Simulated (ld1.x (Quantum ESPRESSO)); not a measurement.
PBE ultrasoft dataset for Fe, scalar-relativistic all-electron reference.

Fe, ultrasoft, made with ld1.x (Quantum ESPRESSO) 7.5 (PBE, scalar-relativistic). Core [Ar], reference 3d6 4s0 4p0 (charge +2). Waves: 4s (bound, empty): rcut 1.40, rcutus 1.80 bohr; 4s channel at -0.85 Ry: rcut 1.40, rcutus 1.80 bohr; 4p (bound, empty): rcut 2.05, rcutus 2.55 bohr; 4p channel at -0.3 Ry: rcut 2.05, rcutus 2.55 bohr; 3d (bound): rcut 0.90, rcutus 1.15 bohr; 3d channel at -1.2 Ry: rcut 0.90, rcutus 1.15 bohr; 4f channel at 0.45 Ry: rcut 2.25, rcutus 2.60 bohr. Local part: all-electron potential smoothed inside 1.65 bohr (lloc = -1). Core correction: a·sin(br)/r model core, default radius (core density twice the valence density). Augmentation charge: PSQ, inside the norm-conserving radii.

All-electron outer shells of the reference configuration (PBE, scalar-relativistic, ld1.x):

```
shell  level (eV)  outermost node (bohr)  outermost maximum (bohr)
   3p      -78.51                   0.30                      0.72
   3d      -25.72                      –                      0.71
   4s      -20.20                   1.00                      2.18
   4p      -14.30                   1.08                      2.60
```

Results:

```
Configuration tests                       : test run stopped at test 1 of 7 (negative rho)
Lowest eigenvalue of the overlap operator : -5.37 (s channel); it is negative, so in a basis up to 400 Ry S is not positive definite and the file is unfit for use
Density cutoff estimated by the generator : 533 Ry
```

The ghost test of this file was not conclusive. Its overlap operator is not positive definite in a basis up to 400 Ry (lowest eigenvalue s -5.37), so the file is unfit for use: the generalised eigenproblem breaks down once the basis is large enough, and its test numbers describe a broken file.

Generation and tests took about 1 s on one core of a shared server CPU.
